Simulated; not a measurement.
All-electron atom: the nobelium ion No27+ in [Xe] 4f14 5d7. Calculated with a radial shooting solver on a logarithmic mesh with Libxc functionals: Dirac Kohn-Sham, PBE, spin-unpolarised, spherical densities, finite nucleus; open shells fill j = l - 1/2 first; Fermi nuclear charge, rms radius 5.9 fm (estimated from 0.836 A^(1/3) + 0.57 fm).

Radial electron density D(r) = 4 pi r^2 rho(r):

r (bohr)   D(r) (e/bohr)
0.0007354          28.50
0.0008358          33.28
0.0009576          39.08
0.001088           45.29
0.001247           52.73
0.001417           60.56
0.001624           69.76
0.001845           79.22
0.002114           90.04
0.002403           100.8
0.002753           112.7
0.003129           123.9
0.003585           135.5
0.004074           145.7
0.004668           155.2
0.005305           162.3
0.006078           167.4
0.006908           169.4
0.007914           168.6
0.008995           165.3
0.01031            159.7
0.01171            153.7
0.01342            148.3
0.01525            145.9
0.01747            147.8
0.01986            154.6
0.02275            166.5
0.02586            180.2
0.02963            193.7
0.03367            201.4
0.03858            201.3
0.04384            193.2
0.05023            179.8
0.05709            168.8
0.06541            165.7
0.07434            173.5
0.08517            188.7
0.0968             199.6
0.1109             197.1
0.126              179.0
0.1444             151.9
0.1641             133.2
0.188              130.8
0.2137             141.3
0.2448             149.8
0.2783             142.1
0.3188             116.2
0.3624             86.38
0.4151             62.46
0.4718             51.24
0.5406             45.59
0.6144             38.98
0.7039             28.04
0.8                16.77
0.9166             7.601
1.042              2.806
1.193             0.7239
1.356             0.1476
1.554            0.01863
1.766           0.001777

D(r) has 4 maxima, at r = 0.00713, 0.0359, 0.102, 0.247 bohr, and minima at 0.0155, 0.0633, 0.178 bohr, inside which lie 2.13, 10.75, 30.12 electrons.

Timing: the calculation behind this took 0.16 s of wall time on one thread (processor not recorded).
